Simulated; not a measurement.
`N[SiH2][NH][InH2]` + `NCN` → `NCN[SiH2]N` + `[NH2][InH2]`  (ligand exchange at the Si–N bond)

Gas-phase electronic energies from the program, PBE0-D4/def2-TZVP geometries. CCSD(T)/CBS adds triple-zeta CCSD(T) − MP2 to the extrapolated MP2 energy (def2 sets, frozen cores). Functionals use def2-TZVPP. B3LYP here is the variant with VWN-RPA as its local correlation; programs differ in this. Elements past krypton have def2 core potentials. For In outer-core shells are correlated without core-valence functions, which leaves a few kJ/mol of doubt a bond. One conformer a species, not always the lowest. Close contacts that the SMILES don't draw, and that count in the energies: In···N 2.39 Å in `N[SiH2][NH][InH2]`.

```tsv
level	ΔE (kJ/mol)	difference from CCSD(T)/CBS
PBE-D4	25.5	-13.2
B3LYP-D4	23.5	-15.2
ωB97X-V	30.2	-8.5
B2PLYP	25.4	-13.3
r2SCAN	31.8	-6.9
PBE0	28.2	-10.5
HF/def2-TZVPP	25.5	-13.2
MP2/def2-TZVPP	36.1	-2.6
CCSD/def2-TZVPP	34.0	-4.7
HF/CBS(def2)	24.4	-14.3
CCSD(T)/CBS	38.7	0
```

Largest T1 diagnostic among the species: 0.016.

The D4 term adds +5.1 kJ/mol with B3LYP and +2.3 kJ/mol with PBE0; it sums over pairs of atoms, weighted by their polarisabilities, and B3LYP, whose exchange is more repulsive, gets the larger term. From PBE to PBE0 (25 % exact exchange), in def2-TZVPP and without D4, ΔE moves by +5.6 kJ/mol. In def2-TZVPP, CCSD(T) changes the Hartree–Fock value by +10.3 kJ/mol (the triples alone add +1.8 kJ/mol) and MP2 changes it by +10.6 kJ/mol.

CCSD(T)/CBS has its own doubt, a few kJ/mol and more with outer-core shells, so smaller differences from it don't rank the levels.

Wall times of runs on species here (6 to 14 atoms): PBE-D4/def2-TZVPP single point (4 runs), 1.6 to 4.5 s each; B3LYP-D4/def2-TZVPP single point (4 runs), 1.9 to 9.5 s each; PBE0-D4/def2-TZVP relaxation (4 runs), 8 to 50 s each; CCSD(T)/def2-TZVPP single point (4 runs), 10 s to 13 min each. They ran on 2 to 4 threads of Arm Neoverse V1 or Arm Neoverse V2 (where recorded). Some hosts were shared with other jobs. The program was a development build.
